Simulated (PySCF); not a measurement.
# Steps of a relaxation of [Ce(Cp)2]+

[Ce(Cp)2]+ (singlet in the valence; each metal's 4f electrons, 1 of them, lie in its core potential, out of spins and levels). PySCF 2.14.0, RKS PBE, Ce lcecp-1-SVP with ECP47, C def2-SVP, H def2-SVP; non-relativistic Hamiltonian with scalar-relativistic core potentials where named; density fitting; no spin-orbit coupling. Origin of the start: displaced along the imaginary mode. Columns: position (Å) and force (eV/Å). Energies are counted from the last step; some of the 19 steps are shown. Forces carry noise of the integration grid, about 0.01 to 0.03 eV/Å.

Run from Python with OMP_NUM_THREADS=4. Where DIIS fails, smearing, a level shift and second-order steps follow.
It took 7.5 min on 4 threads of Intel(R) Xeon(R) Processor (shared host), from the converged density of the start.

```xyz
21
step 0  E = 0.365 eV
Ce    0.0138   -0.1258    0.0000     0.02   -0.23    0.00
C    -0.0148    1.3504    2.3792     0.03   -0.06   -0.06
C    -1.1708    0.5105    2.4446     0.04   -0.11   -0.04
C    -0.7293   -0.8486    2.5735    -0.07    0.17   -0.04
C     0.6998   -0.8486    2.5879     0.05    0.16   -0.04
C     1.1413    0.5105    2.4678    -0.06   -0.06   -0.04
H    -0.0154    2.4535    2.3457     0.00   -0.14    0.00
H    -2.2156    0.8555    2.4670     0.02   -0.02    0.00
H    -1.3759   -1.7319    2.7064     0.03    0.08   -0.01
H     1.3451   -1.7320    2.7330    -0.05    0.10   -0.01
H     2.1850    0.8556    2.5101     0.00   -0.01    0.00
C    -0.0148   -1.0808   -2.6020    -0.03    0.11    0.03
C    -1.1709   -0.2407   -2.5134     0.06    0.10    0.05
C    -0.7292    1.1182   -2.3933    -0.06   -0.12    0.05
C     0.6997    1.1183   -2.4077     0.07   -0.13    0.04
C     1.1414   -0.2407   -2.5366    -0.05    0.15    0.05
H    -0.0154   -2.1742   -2.7592     0.00    0.15    0.01
H    -2.2161   -0.5744   -2.5948     0.00    0.01    0.00
H    -1.3749    2.0119   -2.3718     0.05   -0.10    0.00
H     1.3442    2.0120   -2.3984    -0.03   -0.07    0.00
H     2.1855   -0.5745   -2.6379    -0.02    0.02    0.00
```

```xyz
21
step 6  E = 0.147 eV
Ce    0.0604   -0.5393   -0.0006     0.06   -0.51    0.02
C    -0.0102    1.3180    1.9922     0.00    0.07    0.23
C    -1.1705    0.5078    2.2006     0.03    0.01    0.01
C    -0.7344   -0.7975    2.5812     0.00    0.08    0.13
C     0.6936   -0.7924    2.6213    -0.02    0.06    0.19
C     1.1408    0.5186    2.2756    -0.04    0.03   -0.03
H    -0.0080    2.3943    1.7719     0.00   -0.01   -0.05
H    -2.2135    0.8494    2.1528    -0.03    0.01   -0.06
H    -1.3836   -1.6452    2.8443    -0.02   -0.01    0.02
H     1.3330   -1.6354    2.9213     0.01   -0.01    0.03
H     2.1829    0.8671    2.2881     0.03    0.01   -0.05
C    -0.0217   -1.0205   -2.6591     0.00    0.05   -0.25
C    -1.1735   -0.2140   -2.4106     0.01    0.10    0.00
C    -0.7281    1.0915   -2.0381    -0.04    0.01   -0.16
C     0.7022    1.0980   -2.0840     0.03    0.00   -0.11
C     1.1361   -0.2046   -2.4787    -0.02    0.10   -0.03
H    -0.0269   -2.0679   -2.9943     0.00   -0.01   -0.04
H    -2.2196   -0.5298   -2.5318    -0.03    0.00    0.03
H    -1.3699    1.9640   -1.8559    -0.01    0.01    0.06
H     1.3469    1.9755   -1.9406     0.01    0.02    0.06
H     2.1765   -0.5135   -2.6553     0.02    0.00    0.01
```

```xyz
21
step 12  E = 0.014 eV
Ce    0.0936   -0.8326    0.0002    -0.01    0.13    0.00
C    -0.0051    1.2753    1.7432     0.03   -0.07    0.07
C    -1.1679    0.4937    2.0314     0.08   -0.07   -0.04
C    -0.7392   -0.7449    2.6084     0.00    0.10    0.05
C     0.6854   -0.7322    2.6719    -0.01    0.06    0.11
C     1.1405    0.5164    2.1404    -0.09   -0.02   -0.06
H     0.0032    2.3068    1.3600     0.00   -0.09   -0.01
H    -2.2096    0.8169    1.9026    -0.04    0.02   -0.02
H    -1.3965   -1.5396    2.9912     0.00    0.00    0.00
H     1.3196   -1.5153    3.1134     0.00    0.01    0.00
H     2.1834    0.8600    2.1081     0.04    0.01   -0.02
C    -0.0288   -0.9524   -2.7324     0.00    0.00   -0.15
C    -1.1753   -0.1938   -2.3433     0.04    0.12    0.04
C    -0.7238    1.0525   -1.8031    -0.02   -0.15   -0.04
C     0.7056    1.0655   -1.8672     0.03   -0.16   -0.02
C     1.1320   -0.1718   -2.4495    -0.04    0.13    0.03
H    -0.0420   -1.9335   -3.2309     0.00    0.03    0.00
H    -2.2244   -0.4887   -2.4913    -0.01   -0.01    0.02
H    -1.3643    1.8820   -1.4716     0.02   -0.03    0.02
H     1.3565    1.9065   -1.5921     0.00    0.00    0.02
H     2.1696   -0.4467   -2.6897     0.01   -0.01    0.02
```

**Question.** Where does the relaxation end?

**Answer.** It converges at step 18 in C1:
```xyz
21
step 18  E = 0
Ce    0.0991   -0.8733    0.0005
C    -0.0008    1.2540    1.6812
C    -1.1657    0.4852    1.9876
C    -0.7414   -0.7226    2.6273
C     0.6813   -0.7077    2.7005
C     1.1413    0.5121    2.1096
H     0.0111    2.2605    1.2436
H    -2.2066    0.8039    1.8326
H    -1.4009   -1.5026    3.0358
H     1.3119   -1.4724    3.1771
H     2.1857    0.8528    2.0594
C    -0.0315   -0.9241   -2.7696
C    -1.1760   -0.1874   -2.3337
C    -0.7229    1.0299   -1.7418
C     0.7067    1.0470   -1.8104
C     1.1297   -0.1578   -2.4515
H    -0.0465   -1.8806   -3.3116
H    -2.2261   -0.4814   -2.4781
H    -1.3609    1.8399   -1.3627
H     1.3576    1.8746   -1.4959
H     2.1674   -0.4254   -2.6999
```

**Question.** How did the contacts change?

**Answer.** 
| contact | start (Å) | end (Å) |
| --- | --- | --- |
| Ce1–C5 (Cp) | 2.773 | 2.767 |
| Ce1–C12 (Cp) | 2.772 | 2.774 |
| Ce1–C2 (Cp) | 2.800 | 2.713 |
| Ce1–C14 (Cp) | 2.798 | 2.708 |


No frequency check is given that shows the relaxed geometry to be a minimum, and it was reached by following one of several unstable modes of a saddle point. An lcecp potential fixes the number of 4f electrons, so in runs with it no electron can move into or out of that shell.
